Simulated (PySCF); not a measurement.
The numbers below are computed, except where a source is named.
AlGeH2ClO3F

AlGeH2ClO3F is a small molecule (built as: Ge site whose three back bonds go to F, Cl, OAl(OH)2), neutral, doublet. The structure, one conformer, was relaxed in the gas phase by PBE0-D3(BJ)/def2-SVP. No frequency run checks that it is a minimum.

SMILES: [OH][Al]([OH])[O][Ge]([F])[Cl]

```tsv
atom	x (Å)	y (Å)	z (Å)
Ge1	-2.097	-1.085	-0.261
F2	-3.279	-0.463	0.855
Cl3	-2.466	-0.129	-2.173
O4	-0.556	-0.607	0.381
Al5	0.957	0.158	0.186
O6	1.278	1.008	-1.236
O7	2.121	0.034	1.406
H8	2.098	1.471	-1.412
H9	1.988	-0.410	2.245
```

EPR values by unrestricted B3LYP, IGLO-III on Al Cl F O, def2-TZVP-core on Ge, pcH-1 on H (-core: s and p functions uncontracted, three tight s functions added).

(1) Predict g and the largest hyperfine couplings. Where does the spin sit?

(2) How do the isotropic couplings move with BHandHLYP?

Answers

(1) g = 1.9952, 2.0028, 2.0035. The spin sits on Ge1 (67 %, bonded to 1 Cl + 1 F + 1 O) by Mulliken populations.
```
atom  isotope  isotropic (MHz)  dipolar, principal values (MHz)
  F2      19F            273.3            -181.3, -176.7, 358.0
 Ge1     73Ge           -564.4                -39.9, 19.5, 20.4
  O4      17O            -83.0                -31.7, 15.5, 16.2
 Cl3     35Cl             34.3               -36.3, -35.7, 72.0
 Al5     27Al             31.5                  -2.8, -2.7, 5.4
  O7      17O             -0.5                   -1.5, 0.7, 0.8
```

(2) F2 273.3 to 305.6 MHz, Ge1 -564.4 to -590.4 MHz, O4 -83.0 to -85.2 MHz, Cl3 34.3 to 37.0 MHz.

Hyperfine couplings lack scalar relativity, which matters from Cu on.

The 2 runs behind this took 8.7 min in all, one thread each of Arm Neoverse V1 on a shared host, launched as `OMP_NUM_THREADS=1 python cluster_run.py task.json out`.
